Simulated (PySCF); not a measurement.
B(THF)F3, C4H8BF3O.
SMILES: `FB(F)(F)<-O1CCCC1`

Method used: TDDFT CAM-B3LYP/def2-SVPD, vertical, gas phase, core orbitals frozen in the response (PySCF). Geometry: PBE0-D3(BJ)/def2-SVP, one conformer, isolated molecule.

Computed states:

```json
{"state": "S1", "E (eV)": "8.62", "f": "0.0097"}
{"state": "S2", "E (eV)": "9.32", "f": "0.0010"}
{"state": "S3", "E (eV)": "9.34", "f": "0.0034"}
{"state": "S4", "E (eV)": "9.53", "f": "0.0012"}
{"state": "S5", "E (eV)": "9.68", "f": "0.0069"}
{"state": "S6", "E (eV)": "9.90", "f": "0.012"}
{"state": "S7", "E (eV)": "10.01", "f": "0.0089"}
{"state": "S8", "E (eV)": "10.13", "f": "0.036"}
{"state": "S9", "E (eV)": "10.27", "f": "0.079"}
{"state": "S10", "E (eV)": "10.32", "f": "0.012"}
```

Each state is given a Gaussian of 0.25 eV full width at half maximum, with ε(max) = 2.175×10⁸ f / Δν̃ (Δν̃ the width in cm⁻¹). The width is an assumption, not a result. The curve ends short of the highest state used, and states not computed would add to its high-energy end.

(1) Give the broadened spectrum and its maxima.

(2) Coming from long wavelengths, where does ε first pass 100 L mol⁻¹ cm⁻¹?

Answers

(1) 
(E (eV), ε (L mol⁻¹ cm⁻¹)): (8.24, 2), (8.27, 5), (8.30, 12), (8.32, 21), (8.35, 45), (8.38, 88), (8.40, 131), (8.43, 225), (8.46, 354), (8.48, 459), (8.51, 634), (8.54, 809), (8.56, 910), (8.59, 1016), (8.62, 1047), (8.65, 996), (8.67, 922), (8.70, 768), (8.73, 590), (8.75, 474), (8.78, 319), (8.81, 198), (8.83, 138), (8.86, 75), (8.89, 38), (8.91, 23), (8.94, 10), (8.97, 5), (9.00, 5), (9.02, 6), (9.05, 12), (9.08, 25), (9.10, 38), (9.13, 69), (9.16, 115), (9.18, 156), (9.21, 228), (9.24, 310), (9.26, 364), (9.29, 436), (9.32, 486), (9.35, 507), (9.37, 506), (9.40, 486), (9.43, 458), (9.45, 443), (9.48, 438), (9.51, 463), (9.53, 498), (9.56, 575), (9.59, 672), (9.61, 740), (9.64, 838), (9.67, 923), (9.70, 998), (9.72, 1049)

Maxima: 144 nm (8.62 eV), ε about 1000, made up of S1 (100%); 133 nm (9.36 eV), ε about 510, made up of S2 (21%) and S3 (71%) (ε in L mol⁻¹ cm⁻¹; maxima over ε = 5, shares over 10%). At its high-energy end, 9.72 eV, the curve is still rising (ε about 1000, from S5 and S6).

(2) At about 148 nm (8.39 eV), 0.23 eV below S1.

Run time: the TDDFT CAM-B3LYP/def2-SVPD run behind this (17 atoms in its input) took 76 s of wall time on one thread of Arm Neoverse V2, with a peak memory of 1.1 GiB. The host was shared with other jobs, which can slow a run.
